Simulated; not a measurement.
Np+, configuration [Rn] 5f4 6d1 7s1. Calculated with a radial shooting solver on a logarithmic mesh with Libxc functionals: scalar-relativistic Kohn-Sham, exchange-only B88, spin-polarised, spherical densities, point nucleus; open shells are filled with parallel spins first (spin-orbit coupling, left out, can overturn this in heavy ions).

Unscreened Slater integrals over Kohn-Sham orbitals (hartree). They are taken over the spin-up orbitals.

F0(6d,6d): 0.30777
F2(6d,6d): 0.16018
F4(6d,6d): 0.10536
F0(6d,7s): 0.26703
G2(6d,7s): 0.10695
F0(6d,5f): 0.38188
F2(6d,5f): 0.12624
F4(6d,5f): 0.067915
G1(6d,5f): 0.082519
G3(6d,5f): 0.058830
G5(6d,5f): 0.043484
F0(6d,6p): 0.36877
F2(6d,6p): 0.16507
G1(6d,6p): 0.17228
G3(6d,6p): 0.10738
F0(7s,7s): 0.24432
F0(7s,5f): 0.30513
G3(7s,5f): 0.022358
F0(7s,6p): 0.29753
G1(7s,6p): 0.030685
F0(5f,5f): 0.65557
F2(5f,5f): 0.31964
F4(5f,5f): 0.20631
F6(5f,5f): 0.15057
F0(5f,6p): 0.55510
F2(5f,6p): 0.25451
G2(5f,6p): 0.18241
G4(5f,6p): 0.13200
F0(6p,6p): 0.50615
F2(6p,6p): 0.27598

Derived for the open shells (J is the average intra-shell exchange parameter used in DFT+U). 5f: F4/F2 = 0.645, F6/F2 = 0.471, J = (286 F2 + 195 F4 + 250 F6)/6435 = 0.02631 hartree. 6d: Racah B = F2/49 - 5 F4/441 = 0.002074 hartree, C = 35 F4/441 = 0.008362 hartree, C/B = 4.03, F4/F2 = 0.658, J = (F2 + F4)/14 = 0.01897 hartree.

Run time: the run behind this took 0.29 s (wall time) on one thread (processor not recorded).
